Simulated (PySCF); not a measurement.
## Exercise with solution: chemical shift, span and skew from a shielding tensor

Ga2(mu-OMe)2(Cl)4 (C2H6Cl4Ga2O2), SMILES C[O][Ga]([Cl])[Cl].[O]([Ga]([Cl])[Cl])C (of the two monomers; the molecule is their bridged dimer), neutral, multiplicity 1. Atoms are numbered in the order given.

```xyz
16

Ga     0.0000     0.0000     1.4586
Ga     0.0000     0.0000    -1.4586
O     -1.1209     0.5292     0.0000
C     -2.0719     1.5860     0.0000
H     -1.9272     2.2136     0.8917
H     -3.0899     1.1698     0.0000
H     -1.9272     2.2136    -0.8917
Cl     0.6152     1.7502     2.5247
Cl    -0.6152    -1.7502     2.5247
O      1.1209    -0.5292     0.0000
C      2.0719    -1.5860     0.0000
H      1.9272    -2.2136    -0.8917
H      1.9272    -2.2136     0.8917
H      3.0899    -1.1698     0.0000
Cl     0.6152     1.7502    -2.5247
Cl    -0.6152    -1.7502    -2.5247
```
Charge 0, spin multiplicity 1.

Geometry: PBE0-D3(BJ)/def2-SVP. The isomer is the one that the SMILES or the coordinates give; other isomers of the formula were not compared. One conformer was computed; it need not be the lowest.

GIAO shieldings from KT2/pcSseg-1 run with PySCF, non-relativistic, no solvent. The symmetric part of the tensor of C4 has the principal values 95.8, 101.3, 184.9 ppm. The same nucleus in TMS has σ = 185.1 ppm at this level (PySCF, at its B3LYP-D3(BJ)/def2-TZVP geometry). Without spin–orbit terms, shifts of atoms bonded to Cl or Br come out too high.

Problem. Work out the isotropic shielding, the ¹³C shift against TMS, the span and the skew.

Solution. 
σ(iso) = (σ11 + σ22 + σ33)/3 = 127.3 ppm. δ = σ(ref) − σ(iso) = 185.1 − (127.3) = 57.8 ppm.
Span Ω = σ33 − σ11 = 89.1 ppm. Skew κ = 3(σ(iso) − σ22)/Ω = 0.88. Tumbling in solution averages the tensor to δ; in a static solid the shielding alone would spread this spin-1/2 line over Ω.
